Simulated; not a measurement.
A set of 12 reactions (ligand exchange), with CCSD(T)/CBS values in kJ/mol:

```json
{"reaction": "`CBC(F)S` + H–F → `CBF` + `FCS`", "ΔE": "-132.9"}
{"reaction": "`CC(F)S[SiH3]` + `C[O][Zn][OH]` → `C[O][Zn][O][SiH3]` + `CC(F)S`", "ΔE": "-56.4"}
{"reaction": "`BCBF` + `O[SiH2]S` → `O[SiH2]SBF` + `BC`", "ΔE": "-51.9"}
{"reaction": "`C[SiH2][NH][ZnH]` + `S[SiH2]Cl` → `C[SiH2]S[SiH2]Cl` + `[NH2][ZnH]`", "ΔE": "1.3"}
{"reaction": "`CC(F)S[SiH3]` + `BN[SiH3]` → `BN([SiH3])[SiH3]` + `CC(F)S`", "ΔE": "10.1"}
{"reaction": "`[SiH3][O][Sc]([Cl])[Cl]` + `COB(C)O` → `COB(C)O[SiH3]` + `[OH][Sc]([Cl])[Cl]`", "ΔE": "22.0"}
{"reaction": "`BCC(Cl)Br` + `C=CNC` → `BN(C)C=C` + `CC(Cl)Br`", "ΔE": "-161.4"}
{"reaction": "`C[CH2][AlH][OH]` + HCl → `[OH][AlH][Cl]` + `CC`", "ΔE": "-185.0"}
{"reaction": "`NC[SiH2]BF` + `[NH2][AlH2]` → `NC[SiH2][NH][AlH2]` + `BF`", "ΔE": "-86.5"}
{"reaction": "`FC(F)(Cl)C[SiH3]` + `CCS` → `CCS[SiH3]` + `CC(F)(F)Cl`", "ΔE": "-66.7"}
{"reaction": "`NC#C[O][GeH3]` + `[GeH3][SeH]` → `[GeH3][Se][GeH3]` + `NC#CO`", "ΔE": "-32.6"}
{"reaction": "`C[SiH2][NH][ZnH]` + `[SH][SbH2]` → `C[SiH2][S][SbH2]` + `[NH2][ZnH]`", "ΔE": "-0.8"}
```

Isolated molecules relaxed with PBE0-D4/def2-TZVP; ΔE leaves out vibrations. CCSD(T)/CBS is the MP2 limit (def2-TZVPP, def2-QZVPP) plus CCSD(T) − MP2 in def2-TZVPP, frozen cores. This one scheme is used for every species. DFT in def2-TZVPP. B3LYP here is the variant with VWN-RPA as its local correlation; programs differ in this. def2 core potentials past Kr. For Br, Ge, Sb, Sc, Se outer-core shells are correlated without core-valence functions, which leaves a few kJ/mol of doubt a bond. Scalar relativity is left out up to krypton. Each species was taken in one conformer, which may not be the lowest. Close contacts that the SMILES don't draw, and that count in the energies: S···B 2.17 Å in `CBC(F)S`.

Task: Give the mean, mean absolute and largest difference (level minus CCSD(T)/CBS, kJ/mol) for: PBE-D4, r2SCAN-D4, B3LYP-D4, ωB97M-V, B2PLYP, r2SCAN, PBE0, B3LYP, MP2/def2-TZVPP, SCS-MP2/def2-TZVPP, CCSD(T)/def2-TZVPP, HF/CBS(def2), MP2/CBS(def2), CCSD/CBS(def2). (Best estimate.)

Result: Computed: 
```json
{"level": "PBE-D4", "mean": "4.2", "mean absolute": "8.6", "largest": "19.9"}
{"level": "r2SCAN-D4", "mean": "1.1", "mean absolute": "3.2", "largest": "7.4"}
{"level": "B3LYP-D4", "mean": "0.2", "mean absolute": "2.9", "largest": "-10.8"}
{"level": "ωB97M-V", "mean": "0.6", "mean absolute": "2.3", "largest": "-6.1"}
{"level": "B2PLYP", "mean": "-0.6", "mean absolute": "4.0", "largest": "-16.0"}
{"level": "r2SCAN", "mean": "1.1", "mean absolute": "3.5", "largest": "8.6"}
{"level": "PBE0", "mean": "2.0", "mean absolute": "4.5", "largest": "15.3"}
{"level": "B3LYP", "mean": "0.4", "mean absolute": "6.1", "largest": "-23.5"}
{"level": "MP2/def2-TZVPP", "mean": "-1.4", "mean absolute": "2.6", "largest": "-9.8"}
{"level": "SCS-MP2/def2-TZVPP", "mean": "-1.4", "mean absolute": "4.5", "largest": "-9.1"}
{"level": "CCSD(T)/def2-TZVPP", "mean": "0.8", "mean absolute": "2.7", "largest": "5.5"}
{"level": "HF/CBS(def2)", "mean": "-5.7", "mean absolute": "16.4", "largest": "-58.3"}
{"level": "MP2/CBS(def2)", "mean": "-2.2", "mean absolute": "3.9", "largest": "-9.4"}
{"level": "CCSD/CBS(def2)", "mean": "-0.6", "mean absolute": "2.3", "largest": "-8.6"}
```

The largest T1 diagnostic in the set is 0.017, for `C[O][Zn][OH]` (customary mark 0.02).

CCSD(T)/CBS is a level of theory with its own doubt, and the functionals carry their triple-zeta basis error, so these figures describe this set and don't rank the functionals.

Wall-clock times of runs on species here (2 to 15 atoms): PBE-D4/def2-TZVPP single point (44 runs), 0.2 to 15 s each on 2 to 4 threads, plus one NVIDIA H100 GPU for 2 of the runs; r2SCAN-D4/def2-TZVPP single point (44 runs), 0.5 to 17 s each on 2 to 4 threads, plus one NVIDIA H100 GPU for 2 of the runs; B97M-V/def2-TZVPP single point (33 runs), 0.45 to 17 s each on 2 to 4 threads, plus one NVIDIA H100 GPU for one of the runs; CCSD(T)/def2-QZVPP single point (9 runs), 0.75 s to 4.8 min each on 2 threads, plus one NVIDIA H100 GPU for 3 of the runs; MP2/def2-QZVPP single point (31 runs), 3.2 to 46 s each on 2 to 4 threads, plus one NVIDIA H100 GPU for one of the runs; PBE0-D4/def2-TZVP vibrational analysis (33 runs), 1.2 s to 6.6 min each on 2 to 4 threads, plus one NVIDIA H100 GPU for one of the runs. They ran on various AMD EPYC, Arm Neoverse and Intel Xeon processors (where recorded). Some hosts and some GPUs were shared, so the times are rough. The program was a development build.
